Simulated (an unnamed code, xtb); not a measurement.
## Relative energy of two structures of CH5ClMoN2

Structure a: a singlet given by its coordinates. Structure b: a singlet given by its coordinates. Both are isolated molecules in the gas phase, relaxed with PBE0-D4/def2-SVP.

a (Å):

```xyz
10

C     1.4846    0.1225   -0.8857
Cl    0.2787    2.9887    0.3076
Mo    0.2969    0.6551    0.2603
N     0.6790   -0.0931    1.8017
N    -1.4150   -0.5189   -0.4671
H    -1.1412   -1.5022   -0.4533
H    -2.2626   -0.4291    0.0962
H    -1.6486   -0.2933   -1.4353
H     1.4316   -0.6929    2.1490
H     2.3794   -0.2881   -1.3702
```

Close contacts (Å): C1–Mo3 1.73, Cl2–Mo3 2.33, Mo3–N4 1.76, Mo3–N5 2.20, C1–H10 1.10, Mo3–H9 2.58, N4–H9 1.02, N5–H6 1.02, N5–H7 1.02, N5–H8 1.02.

b (Å):

```xyz
10

C    -1.3529   -0.5076   -0.4474
Cl    0.0274    2.8324    0.2795
Mo    0.3515    0.5577    0.1553
N     0.7415   -0.1410    1.6722
N     1.5289    0.1178   -1.0116
H    -1.1930   -1.5931   -0.5062
H    -2.1500   -0.3008    0.2858
H    -1.6437   -0.1327   -1.4427
H     1.3513   -0.6181    2.3340
H     2.4220   -0.2659   -1.3159
```

Close contacts (Å): C1–Mo3 2.10, Cl2–Mo3 2.30, Mo3–N4 1.72, Mo3–N5 1.72, C1–H6 1.10, C1–H7 1.10, C1–H8 1.10, Mo3–H7 2.65, Mo3–H8 2.65, Mo3–H9 2.67, Mo3–H10 2.67, N4–H9 1.02, N5–H10 1.02.

Estimate which is lower in electronic energy at CCSD(T)/def2-SVP, and by roughly how much.

The CCSD(T)/def2-SVP calculation puts structure b lower, by 26.6 kcal/mol.

Level by level:

```csv
level,geometry,E(b) − E(a) (kcal/mol),departure from the last row (kcal/mol),"job, with rough time for the two"
PBE0-D4/def2-SVP,PBE0-D4/def2-SVP,−31.5,−4.9,"optimisation, 83 s"
HF/def2-SVP,PBE0-D4/def2-SVP,−22.7,+3.9,part of the CCSD(T) run
MP2/def2-SVP,PBE0-D4/def2-SVP,−26.2,+0.4,part of the CCSD(T) run
CCSD(T)/def2-SVP,PBE0-D4/def2-SVP,−26.6,,"single point, 78 s"
```

The levels shown agree on the order. The largest departure from CCSD(T)/def2-SVP is that of PBE0-D4/def2-SVP, 4.9 kcal/mol. Levels run at GFN2-xTB geometries aren't shown.

With thermal terms from frequencies at re-optimised GFN2-xTB minima (ideal gas, soft modes damped towards free rotors, one conformer each, 298.15 K, 1 atm): the zero-point term adds +0.8 kcal/mol; ΔH is −26.5 and ΔG −25.1 kcal/mol.

The T1 diagnostic of structures a and b is large, so the coupled-cluster value is less sure. The correlated steps freeze 8 core orbitals. Atoms past krypton carry core potentials in the def2 sets and no spin–orbit term is included. Codes used: unnamed code, xtb 6.7.1; the last row on 2 threads of Arm Neoverse V1 on a shared host.

Wall time of the runs with 10 atoms in the input: unnamed code (10 runs), 0.66 to 48 s each. They ran on 2 threads of Arm Neoverse V1. Each time covers all that its run computed. The machines were shared with other jobs. The unnamed code was a development build.
